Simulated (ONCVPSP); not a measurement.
## At ONCV: all-electron and pseudo phase curves

At (Z = 85), optimised norm-conserving Vanderbilt (ONCV), made with ONCVPSP 4.0.1 (PBE, scalar-relativistic). Core [Kr] 4d10 4f14, reference 5s2 5p6 5d10 6s2 6p3 (charge +2). Waves: 5s+6s: rc 1.05 bohr, ncon 4, nbas 8, qcut 9.2 1/bohr, 2 projectors; 5p+6p: rc 1.65 bohr, ncon 4, nbas 7, qcut 9.7 1/bohr, 2 projectors; 5d: rc 1.60 bohr, ncon 5, nbas 10, qcut 9.2 1/bohr, 2 projectors, debl 0.7 Ha. Local part: polynomial inside 0.95 bohr (lpopt 5, dvloc0 0 Ha). Core correction: Teter function, fcfact 6, rcfact 1.25.

In the d channel the program set the typed energies aside and used -2.155, 0.250 Ha.

The phase is arctan(r·R′/R) of the radial function R(r), unwrapped; energies in Ha, scanned from -9 to 5 Ha. A pole is an energy at which the radial function vanishes at the test radius. The pseudo phase is shifted by a multiple of π to meet the all-electron one at the reference energy, and phase errors are pseudo minus all-electron; the curves can meet again beyond the range given. Levels narrower than the energy grid can be missing from the lists of poles.

```
channel  radius (bohr)  reference energy (Ha)  poles, all-electron  poles, pseudo  unbroken range about the reference energy with phases within 0.05 rad  phase error 1 Ha above the reference energy (rad)
      s           1.07                  -1.37                -4.84    -4.84, 4.93                                                              below 3.9                                             -0.000
      p           1.67                  -0.85          -4.80, 4.57    -4.80, 4.42                                                        the whole range                                             -0.001
      d           1.62                  -2.16                -1.41          -1.41                                                        the whole range                                             -0.000
```

Note: no bound ghost flagged; GHOST(+) flagged for s at 131.9 eV.

Phases in the s channel:

```csv
E (Ha),all-electron,pseudo
-8.96,-0.792,-0.792
-8.24,-1.119,-1.119
-7.52,-1.299,-1.299
-6.80,-1.409,-1.409
-6.08,-1.483,-1.483
-5.36,-1.538,-1.538
-4.64,-1.582,-1.582
-3.92,-1.619,-1.619
-3.20,-1.652,-1.652
-2.48,-1.683,-1.683
-1.76,-1.714,-1.714
-1.04,-1.746,-1.746
-0.32,-1.781,-1.781
0.40,-1.820,-1.820
1.12,-1.866,-1.867
1.84,-1.924,-1.925
2.56,-1.998,-2.003
3.28,-2.102,-2.116
4.00,-2.252,-2.307
4.72,-2.485,-3.122
```

Time and hardware: the ONCVPSP run behind this took 3.8 s on one thread (processor not recorded).
